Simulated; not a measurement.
Reactions of F₂H₂InN (`[NH2][In]([F])[F]`).

Gas-phase electronic energies from the program, PBE0-D4/def2-TZVP geometries. CCSD(T)/CBS adds triple-zeta CCSD(T) − MP2 to the extrapolated MP2 energy (def2 sets, frozen cores). This one scheme is used for every species. DFT in def2-TZVPP. def2 core potentials past Kr. For Br, I, In, Se outer-core shells are correlated without core-valence functions, which leaves a few kJ/mol of doubt a bond. Scalar relativity is left out up to krypton. Each species was taken in one conformer, which may not be the lowest.

```csv
reaction,CCSD(T)/CBS(def2) (eV)
`[NH2][In]([F])[F]` + `C[SeH]` → `C[Se][In]([F])[F]` + NH₃,-1.07
`[NH2][In]([F])[F]` + HCl → `[F][In]([F])[Cl]` + NH₃,-0.91
`[NH2][In]([F])[F]` + HI → `[F][In]([F])[I]` + NH₃,?
`[NH2][In]([F])[F]` + `C#N` → `N#[C][In]([F])[F]` + NH₃,?
`[NH2][In]([F])[F]` + `[NH2][In]([Br])[Br]` → 2 `[NH2][In]([F])[Br]`,-0.02
`[NH2][In]([F])[F]` + `CCO` → `CC[O][In]([F])[F]` + NH₃,-0.10
```

Task: Fill in the missing values. (An estimate is asked.)

Result: Computed: `[NH2][In]([F])[F]` + HI → `[F][In]([F])[I]` + NH₃: -1.35 eV; `[NH2][In]([F])[F]` + `C#N` → `N#[C][In]([F])[F]` + NH₃: -0.08 eV.

Largest T1 diagnostic: 0.017, for `N#[C][In]([F])[F]`.

Wall-clock times of runs on species here (2 to 11 atoms): PBE0-D4/def2-TZVPP single point (14 runs), 0.2 to 10 s each; PBE0-D4/def2-TZVP vibrational analysis (14 runs), 1.5 s to 7.3 min each. They ran on 2 to 4 threads of various AMD EPYC, Arm Neoverse and Intel Xeon processors (where recorded). Some hosts were shared, and the program was a development build.
